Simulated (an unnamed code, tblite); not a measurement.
Cost and result up the ladder for RhCp(isoprene) (C10H13Rh) (24 atoms). Charge 0, multiplicity 1. Geometry: PBE-D4/def2-SVP.

```csv
atom,x (Å),y (Å),z (Å)
Rh1,0.020,0.081,-0.428
C2,2.239,0.389,-0.150
C3,1.739,1.275,-1.179
C4,1.235,0.475,-2.251
C5,1.399,-0.912,-1.873
C6,2.051,-0.958,-0.595
H7,2.710,0.702,0.790
H8,1.759,2.371,-1.146
H9,0.805,0.844,-3.189
H10,1.121,-1.779,-2.486
H11,2.338,-1.866,-0.050
C12,-1.120,1.386,0.812
C13,-1.200,0.027,1.300
C14,-0.741,-0.395,2.670
C15,-1.664,-0.934,0.324
C16,-1.972,-0.433,-0.990
H17,-0.567,2.107,1.437
H18,-0.374,-1.442,2.675
H19,0.069,0.264,3.039
H20,-1.580,-0.326,3.397
H21,-1.629,-2.011,0.561
H22,-2.094,-1.172,-1.799
H23,-1.955,1.833,0.246
H24,-2.590,0.473,-1.116
```

The unnamed code on 2 threads of AMD EPYC 7R13 on a shared host and a share (18 GiB) of an NVIDIA H100 80GB HBM3; xTB runs through tblite. Times are rough, summed over both states, and most runs start from the orbitals of an earlier one. RPA@PBE/def2-TZVP serves as the yardstick here, not as an exact answer. Differences are given only for rows in sets of like size (and for xTB, whose basis is part of the method), since another set adds its own error. The other state is a triplet at its own geometry, which has other bonds, so the gap mixes isomer and spin.

In the def2 sets Rh takes a core potential; there is no spin–orbit coupling. The xTB rows come from tblite. LC-ωPBE has ω = 0.4 bohr⁻¹. Correlated methods freeze 10 core orbitals; core or outer-core shells of Rh are correlated, in sets that lack core-valence functions. The rows differ in basis, and correlated rows in double-zeta sets carry the largest basis error. Single mean-field runs in def2-TZVP are fitted with def2-universal-jkfit.

Run but left out: HF/STO-3G, HF/def2-SVP, HF/def2-TZVP, MP2/def2-SVP, MP2/def2-TZVP (triplet: ⟨S²⟩ 2.34 to 2.55, where a pure state has 2.00).

Correlated methods converge slowly with the basis, most of all in double-zeta sets.

xTB has no spin-polarisation term.

```json
{"level": "GFN2-xTB", "functions": "62", "wall time": "–", "triplet − singlet (eV)": "1.57", "difference from RPA@PBE/def2-TZVP (eV)": "-0.44", "remarks": "–"}
{"level": "GFN1-xTB", "functions": "75", "wall time": "–", "triplet − singlet (eV)": "1.56", "difference from RPA@PBE/def2-TZVP (eV)": "-0.45", "remarks": "–"}
{"level": "PBE-D4/def2-TZVP", "functions": "428", "wall time": "5.3 s", "triplet − singlet (eV)": "1.90", "difference from RPA@PBE/def2-TZVP (eV)": "-0.11", "remarks": "–"}
{"level": "BHLYP-D4/def2-TZVP", "functions": "428", "wall time": "5.6 s", "triplet − singlet (eV)": "1.37", "difference from RPA@PBE/def2-TZVP (eV)": "-0.63", "remarks": "–"}
{"level": "PBE0-D4/def2-TZVP (with forces)", "functions": "428", "wall time": "6 s", "triplet − singlet (eV)": "1.82", "difference from RPA@PBE/def2-TZVP (eV)": "-0.19", "remarks": "–"}
{"level": "r2SCAN-D4/def2-TZVP", "functions": "428", "wall time": "6.9 s", "triplet − singlet (eV)": "1.79", "difference from RPA@PBE/def2-TZVP (eV)": "-0.22", "remarks": "–"}
{"level": "LC-ωPBE/def2-TZVP (with forces)", "functions": "428", "wall time": "7 s", "triplet − singlet (eV)": "1.87", "difference from RPA@PBE/def2-TZVP (eV)": "-0.14", "remarks": "–"}
{"level": "r2SCANh-D4/def2-TZVP", "functions": "428", "wall time": "7 s", "triplet − singlet (eV)": "1.75", "difference from RPA@PBE/def2-TZVP (eV)": "-0.26", "remarks": "–"}
{"level": "RPA@PBE/def2-TZVP", "functions": "428", "wall time": "9.9 s", "triplet − singlet (eV)": "2.01", "difference from RPA@PBE/def2-TZVP (eV)": "0.00", "remarks": "–"}
{"level": "CCSD(T)/def2-SVP", "functions": "236", "wall time": "34 s", "triplet − singlet (eV)": "1.96", "difference from RPA@PBE/def2-TZVP (eV)": "–", "remarks": "spin-contaminated (⟨S²⟩ 2.35) (triplet), test for broken spin undecided (singlet)"}
```
